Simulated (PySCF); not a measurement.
## `InChI=1S/C4H4BrCl2F/c5-2-1(3(2)8)4(6)7/h1-4H/t1-,2+,3-/m0/s1`

Geometry (Å), atoms numbered from 1 in this order:
```xyz
12

F     1.0339   -1.5229   -0.8985
C     0.8226   -0.1945   -1.0353
C     1.1121    0.6960    0.1328
Br    1.8227   -0.0593    1.7428
C    -0.3166    0.4221   -0.2678
C    -1.1849   -0.4571    0.5823
Cl   -2.5341   -1.0836   -0.3956
Cl   -1.8297    0.4792    1.9562
H     1.0525    0.1225   -2.0459
H     1.5258    1.6780   -0.0468
H    -0.8565    1.2351   -0.7392
H    -0.6467   -1.3161    0.9887
```

Computed, not measured: TDDFT CAM-B3LYP/def2-SVPD circular dichroism and optical rotation, one conformer, gas phase in PySCF 2.14.0. Geometry: GFN2-xTB.

The molecule is flexible and this is one conformer; a measurement averages over conformers. The calculation is non-relativistic, which matters for the atoms heavier than Zn.

Draw the ECD and absorption spectra from the lowest 8 states, each a Gaussian of half-width 0.25 eV at 1/e height.


| E (eV) | λ (nm) | Δε (L mol⁻¹ cm⁻¹) | ε (L mol⁻¹ cm⁻¹) |
| --- | --- | --- | --- |
| 5.27 | 235 | +0.01 | 2.37 |
| 5.42 | 229 | +0.10 | 18.4 |
| 5.57 | 222 | +0.37 | 71.9 |
| 5.72 | 217 | +0.58 | 154 |
| 5.87 | 211 | +0.13 | 224 |
| 6.02 | 206 | -0.63 | 255 |
| 6.17 | 201 | -0.75 | 195 |
| 6.32 | 196 | -0.34 | 82.2 |
| 6.47 | 192 | -0.06 | 35.3 |
| 6.62 | 187 | +0.17 | 144 |
| 6.77 | 183 | +1.33 | 556 |
| 6.92 | 179 | +5.20 | 1170 |
| 7.07 | 175 | +9.93 | 1600 |
| 7.22 | 172 | +7.98 | 2020 |

Δε uses R in velocity form, ε uses f in length form. Only the states computed contribute, so the short-wavelength end is incomplete.

The PySCF run behind this (12 atoms in its input) needed 2.2 min (wall time) on one thread of Arm Neoverse V2, with a peak memory of 1.2 GiB. The host was shared with other jobs.
